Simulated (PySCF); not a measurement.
Ligands exchanged one at a time, Al CH3-SiH3. Gas-phase values, no solvent. Strings in code marks are SMILES.

The T1 excitation (TDA) from two functionals at the same geometries (r2SCAN-D4/def2-TZVP), both in PySCF: PBE-D3(BJ)/def2-TZVP and r2SCAN-D4/def2-TZVP. Excitations are Tamm–Dancoff values on a coarser integration grid. The basis has no diffuse functions, so Rydberg states are missing or too high.

```csv
species,PBE-D3(BJ)/def2-TZVP (eV)
0 of 3 CH3 replaced by SiH3,4.93
1 of 3 CH3 replaced by SiH3 (`[CH3][Al]([CH3])[SiH3]`),3.54
2 of 3 CH3 replaced by SiH3 (`[CH3][Al]([SiH3])[SiH3]`),2.89
3 of 3 CH3 replaced by SiH3,2.63
```

### Question
What does r2SCAN-D4/def2-TZVP give for each?

### Answer

- 0 of 3 CH3 replaced by SiH3: 5.36
- 1 of 3 CH3 replaced by SiH3 (`[CH3][Al]([CH3])[SiH3]`): 3.72
- 2 of 3 CH3 replaced by SiH3 (`[CH3][Al]([SiH3])[SiH3]`): 3.04
- 3 of 3 CH3 replaced by SiH3: 2.76
Over these rows, which are the whole series, PBE minus r2SCAN-D4: mean -0.23 eV, from -0.43 eV to -0.14 eV.
